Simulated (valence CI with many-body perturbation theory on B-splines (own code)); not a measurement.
The numbers below are computed, except where a source is named.
Fr⁸⁰⁺: what the settings do

Level of theory: configuration interaction combined with many-body perturbation theory (CI+MBPT): five valence electrons over a frozen Dirac-Fock core [He], radial functions for each j: 6 s, 6 p, 5 d, 3 f, 1 g, with the one-electron correlation potential Σ1 (screened to all orders), the two-electron term Σ2, the three-electron term Σ3, Breit, model QED; selected single and double excitations, second order for the rest, scaled by the run's own slope (own B-spline code, finite nucleus).

The last digits are not significant, and no measured levels were compared; by estimate large intervals hold to a few tenths of a per cent, small ones and those within an open d or f shell to about a per cent. Among the levels kept, up to 1800 cm⁻¹ of a level comes from second order outside the variational space, and about a tenth of that is noise between levels of different J, which matters for small intervals.

The reference run has the lowest level (2s^2 2p1/2^2 2p3/2) J=3/2 and an ionisation energy of 23576.2 eV. Its largest variational space holds 10000 state functions.

Levels are named by their leading jj configuration (3d3/2^4 stands for four electrons in 3d with j = 3/2), which in mixed levels can hold well under half, so a name can repeat and another be missing. Letters in brackets count levels of one name in rising energy.

Changed runs:
A. lowest core n in screening and Σ2 1 → 1; QED terms on → off
B. Breit term on → off; QED terms on → off
C. box radius (bohr) 0.72059 → 1.49
D. highest l in the core sums 6 → 1 (bad on purpose)

Excitation energies of the reference run in eV, and shifts in cm⁻¹:

```
                       Level  Reference        A        B        C      D
  (2s^2 2p1/2 2p3/2^2) J=3/2     2996.8   -20151  +286497     -9.3   -199
  (2s^2 2p1/2 2p3/2^2) J=5/2     3019.0   -20181  +422140     -9.3   -108
  (2s^2 2p1/2 2p3/2^2) J=1/2     3089.3   -19861  +248537     -9.4   -565
  (2s 2p1/2^2 2p3/2^2) J=5/2     3449.8  +240939  +381967      -18   +874
  (2s 2p1/2^2 2p3/2^2) J=1/2     3584.2  +241484  +239042      -19   +463
  (2s 2p1/2^2 2p3/2^2) J=3/2     3585.4  +241779  +325089      -19   +875
        (2s^2 2p3/2^3) J=3/2     6095.9   -37481  +566435      -19   -864
(2s 2p1/2 2p3/2^3) J=3/2 [a]     6484.0  +221754  +585193      -27   +508
    (2s 2p1/2 2p3/2^3) J=5/2     6527.6  +221758  +731629      -27   +573
    (2s 2p1/2 2p3/2^3) J=1/2     6616.8  +222434  +579526      -27   +498
(2s 2p1/2 2p3/2^3) J=3/2 [b]     6622.0  +222434  +655290      -27   +560
     (2p1/2^2 2p3/2^3) J=3/2     7121.6  +480759  +617111      -33  +1402
      Ionisation energy (eV)    23576.2     +5.2    +27.3  -0.0004  -0.11
```

Cost: 4 timed runs behind this took 6.7 to 7.5 s of wall time each, on one thread of AMD EPYC 9R45 (Zen 5). The hosts were shared with other jobs.
